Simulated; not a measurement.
**Ligand exchange: Sn(CH3)Br + C4H11NSi → Sn(CH3)(NH2) + C4H9BrSi**

Species: Sn(CH3)Br, singlet; C4H11NSi `C=C[SiH](N)CC`, singlet; Sn(CH3)(NH2), singlet; C4H9BrSi `C=C[SiH](Br)CC`, singlet. The partners trade Br for NH2: Sn–Br and Si–NH2 bonds give way to Sn–NH2 and Si–Br.

Shapes, held fixed at every level: PBE0-D4/def2-TZVP. Flexible molecules stand in one conformer, not always the lowest. Programs: an electronic-structure code. Electronic energies: no zero-point or thermal term.

```tsv
level	kind	ΔE (kJ/mol)
PBE-D4/def2-TZVPP	GGA	+49.8
r2SCAN-D4/def2-TZVPP	meta-GGA	+53.5
B3LYP-D4/def2-TZVPP	global hybrid	+58.7
BHLYP-D4/def2-TZVPP	global hybrid	+65.6
PBE0-D4/def2-TZVPP	global hybrid	+55.8
wB97X-V/def2-TZVPP	range-separated hybrid	+54.1
CCSD/def2-SVP	coupled cluster or CI	+57.6
MP2/def2-TZVPP	perturbation theory	+46.2
```

MP2/def2-TZVPP gives ΔE = +46.2 kJ/mol; the levels span +46.2 to +65.6. The median of the levels is +54.9. No measured value is set beside it here. For atoms past krypton def2 sets carry core potentials with scalar relativity. Relativity is left out for Br unless named. Correlated rows may include outer-core shells of Br, Sn, which these sets cover unevenly.

Time and hardware: 34 timed runs behind this (inputs of 6 to 17 atoms) took 1.4 to 75 s of wall time each (median 3.3 s), on 2 threads of AMD EPYC 7R13 (where recorded), plus one NVIDIA H100 GPU for 16 of the runs. Some hosts and some GPUs were shared, and the program was a development build.
